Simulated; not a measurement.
Values are calculated unless marked as measured or tabulated.
All-electron atom: Nd3+ in [Xe] 4f3 (the NIST ground configuration). Code: a radial shooting solver on a logarithmic mesh with Libxc functionals. Model: Dirac Kohn-Sham, AM05, spin-unpolarised, spherical densities, finite nucleus; open shells fill j = l - 1/2 first; Fermi nuclear charge, rms radius 4.9123 fm.

Radial electron density D(r) = 4 pi r^2 rho(r):

| r (bohr) | D(r) (e/bohr) |
|---|---|
| 0.0008383 | 2.375 |
| 0.0009604 | 2.990 |
| 0.001109 | 3.806 |
| 0.001271 | 4.768 |
| 0.001468 | 6.034 |
| 0.001681 | 7.511 |
| 0.001926 | 9.315 |
| 0.002225 | 11.64 |
| 0.002549 | 14.30 |
| 0.00292 | 17.47 |
| 0.003372 | 21.44 |
| 0.003864 | 25.81 |
| 0.004462 | 31.12 |
| 0.005112 | 36.77 |
| 0.005857 | 42.96 |
| 0.006764 | 49.95 |
| 0.007749 | 56.74 |
| 0.008878 | 63.40 |
| 0.01025 | 69.88 |
| 0.01175 | 75.00 |
| 0.01357 | 78.87 |
| 0.01554 | 80.71 |
| 0.01781 | 80.65 |
| 0.02057 | 78.73 |
| 0.02356 | 75.81 |
| 0.02721 | 72.70 |
| 0.03117 | 71.10 |
| 0.03572 | 72.06 |
| 0.04125 | 76.62 |
| 0.04726 | 83.98 |
| 0.05414 | 92.74 |
| 0.06253 | 100.7 |
| 0.07164 | 104.2 |
| 0.08273 | 101.7 |
| 0.09478 | 94.21 |
| 0.1086 | 84.97 |
| 0.1254 | 78.19 |
| 0.1437 | 77.99 |
| 0.1646 | 83.29 |
| 0.1901 | 89.67 |
| 0.2178 | 89.77 |
| 0.2515 | 79.60 |
| 0.2882 | 62.68 |
| 0.3302 | 45.83 |
| 0.3813 | 35.63 |
| 0.4369 | 34.99 |
| 0.5045 | 38.95 |
| 0.578 | 40.54 |
| 0.6622 | 36.75 |
| 0.7648 | 28.41 |
| 0.8762 | 20.22 |
| 1.004 | 14.43 |
| 1.159 | 11.21 |
| 1.328 | 9.599 |
| 1.534 | 7.953 |
| 1.757 | 5.980 |
| 2.013 | 3.882 |
| 2.325 | 2.045 |
| 2.664 | 0.9252 |
| 3.052 | 0.3439 |
| 3.525 | 0.09548 |
| 4.038 | 0.02231 |
| 4.664 | 0.003599 |
| 5.343 | 0.0004785 |

D(r) has 4 maxima, at r = 0.0166, 0.0728, 0.204, 0.564 bohr, and minima at 0.0319, 0.135, 0.413 bohr, inside which lie 2.01, 11.19, 29.17 electrons.

The run behind this needed 0.19 s of wall time on one thread (processor not recorded).
